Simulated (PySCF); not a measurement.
Molecule: `C[C@H](O)C(F)(F)F`, C3H5F3O.

Bonds (- single, = double, # triple, : aromatic): C1-C2 1.511 Å, C2-O3 1.396 Å, C2-C4 1.524 Å, C4-F5 1.335 Å, C4-F6 1.344 Å, C4-F7 1.331 Å. C1 carries H8, H9, H10; C2 carries H11; O3 carries H12. Stereochemistry as in C[C@H](O)C(F)(F)F.

Geometry PBE0-D3(BJ)/def2-SVP throughout; GIAO in PySCF 2.14.0 with density-fitted response routines, gas phase, one conformer, non-relativistic; equivalent atoms averaged; functional PBE0.

**Question.** How do the absolute shieldings σ depend on the basis set? (ppm; last column core-seconds on shared hosts with different chips, so compare them loosely)

**Answer.** 
```csv
basis set,functions,C4,C2,C1,O3,F5/F6/F7,H11,H8/H9/H10,H12,core-s
STO-3G,40,139.0,182.4,216.7,349.2,404.1,30.89,31.52,34.23,3.2
pcSseg-0,73,44.3,119.2,174.7,312.3,283.2,28.57,30.94,32.30,3.2
6-31G,73,68.8,132.9,183.3,297.9,286.0,28.82,31.17,31.97,6.4
6-31G*,108,70.1,128.4,178.8,302.9,296.6,28.18,30.75,31.26,11
cc-pVDZ,123,68.9,128.3,180.9,309.3,295.3,27.73,30.16,30.89,14
def2-SVP,123,65.1,127.9,179.0,312.4,297.3,27.77,30.20,30.73,14
pcSseg-1,144,53.4,115.1,168.8,297.0,276.5,27.50,29.92,30.17,9.5
aug-cc-pVDZ,206,68.6,127.2,180.5,299.2,284.6,27.40,30.09,30.23,27
"6-311+G(2d,p)",219,56.8,117.4,172.0,290.4,272.0,27.50,30.26,30.58,30
def2-TZVP,247,53.2,116.2,171.5,292.8,272.5,27.57,30.25,30.55,42
cc-pVTZ,280,55.1,118.0,172.2,294.8,276.5,27.40,30.06,30.16,51
IGLO-III,295,49.3,112.2,168.4,289.4,270.0,27.39,30.12,30.18,52
pcSseg-2,322,48.3,111.9,168.4,290.1,271.6,27.33,29.98,29.90,29
```

**Question.** Which nucleus moves most, in ppm?

**Answer.** F5/F6/F7 (fluorine of a CF3 group): from 270.0 ppm with IGLO-III to 404.1 ppm with STO-3G. The smallest spread is 1.60 ppm, at H8/H9/H10. Proton shifts span only some 12 ppm, so a few tenths of a ppm matter as much there as several ppm in carbon.

**Question.** Taking the largest basis, pcSseg-2 (322 functions), as the yardstick, rank the others by their worst heavy-atom deviation.

**Answer.** IGLO-III 1.5 ppm (295 functions), def2-TZVP 4.8 ppm (247 functions), cc-pVTZ 6.7 ppm (280 functions), pcSseg-1 6.9 ppm (144 functions), 6-311+G(2d,p) 8.4 ppm (219 functions), aug-cc-pVDZ 20.2 ppm (206 functions), 6-31G 21.0 ppm (73 functions), pcSseg-0 22.2 ppm (73 functions), cc-pVDZ 23.8 ppm (123 functions), 6-31G* 25.0 ppm (108 functions), def2-SVP 25.8 ppm (123 functions), STO-3G 132.5 ppm (40 functions).

A small basis that lands close on one nucleus may do so by chance; judge by the trend and by all nuclei.

Hardware for the timed runs behind this: one thread of Arm Neoverse V1 (where recorded). Some machines were shared with other jobs.
